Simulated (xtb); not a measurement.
H$_{6}$O$_{7}$Si$_{2}$, charge +1, doublet, at a GFN2-xTB geometry (a state made from the parent by changing its charge; the spin is typed, not shown lowest); GFN2-xTB with ALPB(water) in xtb.

This input is right and runs as meant.

Input for xtb:
```
$ xtb mol.xyz --gfn 2 --chrg 1 --uhf 1 --alpb water --json

# file mol.xyz
15

O      2.41966445     0.54915492     1.01634452
Si     1.48191774    -0.57204244     0.34690024
O      2.03260469    -1.04435286    -1.09021570
O      1.25150703    -1.81904426     1.33614288
O      0.02661772     0.12019069     0.08958886
Si    -1.47780590     0.59064918    -0.33319711
O     -1.30736670     1.79681927    -1.38411950
O     -2.20575138    -0.68591695    -0.98988622
O     -2.22027904     1.06800434     1.01014567
H      2.93417376     1.20192621     0.54228766
H      1.95468479    -1.92615436    -1.45393622
H      1.29122476    -1.77906642     2.29158328
H     -1.25510346     1.70767692    -2.33541225
H     -2.78545595    -1.29040763    -0.52660267
H     -2.17306407     1.94669000     1.38623266
```

It converges to -34.95731 Eh.

Edit:
```diff
-$ xtb mol.xyz --gfn 2 --chrg 1 --uhf 1 --alpb water --json
+$ xtb mol.xyz --gfn 3 --chrg 1 --uhf 1 --alpb water --json
```

Question: Predict the outcome of the edited job.

Answer: --gfn 3 names no method. The program accepts it and gives the same energy as the correct input, -34.95731 Eh, so here the slip does no harm.

Edit:
```diff
-O      2.41966445     0.54915492     1.01634452
+O     2,41966445    0.54915492    1.01634452
```

Question: Predict the outcome of the edited job.

Answer: A coordinate of atom 1 has a decimal comma. The run ends without an error, but with the wrong result: -34.87477 Eh against -34.95731 Eh for the correct input (51.80 kcal/mol). Signs: gap 8.07 eV in place of 10.04 eV; gradient norm 0.484 Eh/bohr in place of 0.016 Eh/bohr.

Edit:
```diff
 # file mol.xyz
-15
+16
```

Question: Predict the outcome of the edited job.

Answer: The first line of the XYZ file counts one atom too many. The program stops before any SCF cycle: `-1- Error: Atom number missmatch in xyz file`.

Edit:
```diff
 # file mol.xyz
-15
+16
+O     2.41966445    0.54915492    1.01634452
```

Question: What happens when this is run?

Answer: The line of atom 1 was pasted twice. The program stops before any SCF cycle: `-1- Found *very* short distance of  0.000E+00 for O1-O2`.
